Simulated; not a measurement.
Spin states of OsH4, started square planar. Each multiplicity (1, 3, 5) was relaxed separately, from its own r2SCANh/def2-TZVP with def2 ECPs geometry; that of the singlet:

```xyz
5

Os     0.0424     0.0216    -0.7115
H      1.2683    -0.0098     0.2542
H     -0.0083     1.2753     0.2171
H     -1.2899    -0.0008     0.1016
H     -0.0125    -1.2864     0.1386
```

Charge 0. Energies are electronic, without zero-point terms. Only these multiplicities were tried. The multiplicity alone is fixed; the spatial state is the one that the search reached.

Results with CCSD(T)/def2-TZVP with def2 ECPs (restricted for the singlet, unrestricted otherwise):

```
state    ΔE (kcal/mol)  <S²> of the reference  point group                                                           bonding                  Hessian
-------  -------------  ---------------------  -----------  ----------------------------------------------------------------  -----------------------
singlet            0.0                   0.00          C4v  same bonds, four-coordinate with largest angles of 110° and 110°                  minimum
triplet           19.9                   2.06           Cs  same bonds, four-coordinate with largest angles of 143° and 124°  not tested (no Hessian)
quintet           38.5                   6.05           Cs  same bonds, four-coordinate with largest angles of 143° and 139°                  minimum
```

- singlet: distances Os1–H2 1.569 Å, Os1–H3 1.569 Å, Os1–H4 1.569 Å, Os1–H5 1.569 Å; angles at Os1 71, 71, 71, 71, 110, 110°.
- triplet: distances Os1–H2 1.662 Å, Os1–H3 1.662 Å, Os1–H4 1.583 Å, Os1–H5 1.583 Å; angles at Os1 59, 67, 67, 124, 124, 143°.
- quintet: distances Os1–H2 1.678 Å, Os1–H3 1.669 Å, Os1–H4 1.645 Å, Os1–H5 1.669 Å; angles at Os1 70, 70, 109, 109, 139, 143°.

Frozen orbitals beyond the core potentials: 0. Spin–orbit coupling is left out, which matters for heavy atoms.
